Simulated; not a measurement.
This geometry of CH₅NSi₂ (9 atoms, charge 0, multiplicity 1) is a first-order saddle point.

Computed with RKS PBE0-D4/def2-SVP.

```xyz
9
Properties=species:S:1:pos:R:3
N 3.176 -0.956 0.844
Si 1.911 -0.329 0.171
C 0.374 0.396 -0.589
Si -1.259 -0.080 0.287
H 0.347 0.070 -1.642
H 0.498 1.492 -0.589
H -1.923 1.167 0.765
H -2.137 -0.783 -0.692
H -0.987 -0.977 1.447
```

(1) Which two structures does it join? (They come from a converged band through this point; their orientation in space is the band's.)

(2) How far does it lie above each of them?

Results:

(1) No bond is made or broken. The dihedral Si2–C3–Si4–H9 goes from 60 to -60°. The two ends are copies of one structure, up to a mirror image or an exchange of like atoms.

Initial state:

```xyz
9
Properties=species:S:1:pos:R:3
N 3.083 -1.428 0.249
Si 1.879 -0.470 -0.036
C 0.396 0.613 -0.343
Si -1.255 -0.136 0.236
H 0.354 0.818 -1.426
H 0.573 1.571 0.174
H -2.346 0.833 -0.074
H -1.491 -1.419 -0.485
H -1.193 -0.383 1.705
```

Final state:

```xyz
9
Properties=species:S:1:pos:R:3
N 3.165 -0.629 1.085
Si 1.910 -0.177 0.267
C 0.365 0.328 -0.641
Si -1.251 -0.113 0.261
H 0.387 -0.160 -1.630
H 0.417 1.418 -0.804
H -1.276 0.572 1.585
H -2.398 0.349 -0.575
H -1.319 -1.589 0.451
```

(2) 1.6 kcal/mol above the first and 1.6 kcal/mol above the second. This is the barrier of this one path; another mechanism may lie lower.

Run time: 9.4 min on 1 thread of Arm Neoverse V2, on a shared host, peak memory 0.17 GiB.
